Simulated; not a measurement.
Ac2+, configuration [Rn] 6f1 (not the ground configuration). Method: Dirac Kohn-Sham, PBE, spin-unpolarised, spherical densities, finite nucleus; open shells fill j = l - 1/2 first; Fermi nuclear charge, rms radius 5.6697 fm; computed with a radial shooting solver on a logarithmic mesh with Libxc functionals.

Unscreened Slater integrals over Kohn-Sham orbitals (eV). Large and small components are both included. Empty in this configuration: 6f7/2.

| integral | value |
|---|---|
| F0(6f5/2,6f5/2) | 3.8717 |
| F2(6f5/2,6f5/2) | 2.1338 |
| F4(6f5/2,6f5/2) | 1.4524 |
| F0(6f5/2,6p3/2) | 4.9160 |
| F2(6f5/2,6p3/2) | 0.91520 |
| G2(6f5/2,6p3/2) | 0.12448 |
| G4(6f5/2,6p3/2) | 0.11619 |
| F0(6f5/2,6p1/2) | 4.9653 |
| G2(6f5/2,6p1/2) | 0.14573 |
| F0(6f5/2,6s1/2) | 5.0133 |
| G3(6f5/2,6s1/2) | 0.17158 |
| F0(6f5/2,6f7/2) | 3.8578 |
| F2(6f5/2,6f7/2) | 2.1253 |
| F4(6f5/2,6f7/2) | 1.4475 |
| G2(6f5/2,6f7/2) | 2.1248 |
| G4(6f5/2,6f7/2) | 1.4473 |
| G6(6f5/2,6f7/2) | 1.0833 |
| F0(6p3/2,6p3/2) | 12.301 |
| F2(6p3/2,6p3/2) | 6.7655 |
| F0(6p3/2,6p1/2) | 12.939 |
| G2(6p3/2,6p1/2) | 6.7929 |
| F0(6p3/2,6s1/2) | 13.494 |
| G1(6p3/2,6s1/2) | 8.1336 |
| F0(6p3/2,6f7/2) | 4.8908 |
| F2(6p3/2,6f7/2) | 0.90661 |
| G2(6p3/2,6f7/2) | 0.12897 |
| G4(6p3/2,6f7/2) | 0.12011 |
| F0(6p1/2,6p1/2) | 13.742 |
| F0(6p1/2,6s1/2) | 14.459 |
| G1(6p1/2,6s1/2) | 9.9149 |
| F0(6p1/2,6f7/2) | 4.9420 |
| G4(6p1/2,6f7/2) | 0.13898 |
| F0(6s1/2,6s1/2) | 15.343 |
| F0(6s1/2,6f7/2) | 4.9918 |
| G3(6s1/2,6f7/2) | 0.18890 |
| F0(6f7/2,6f7/2) | 3.8441 |
| F2(6f7/2,6f7/2) | 2.1174 |
| F4(6f7/2,6f7/2) | 1.4431 |
| F6(6f7/2,6f7/2) | 1.0805 |

Time and hardware: the calculation behind this took 0.33 s on one thread (processor not recorded).
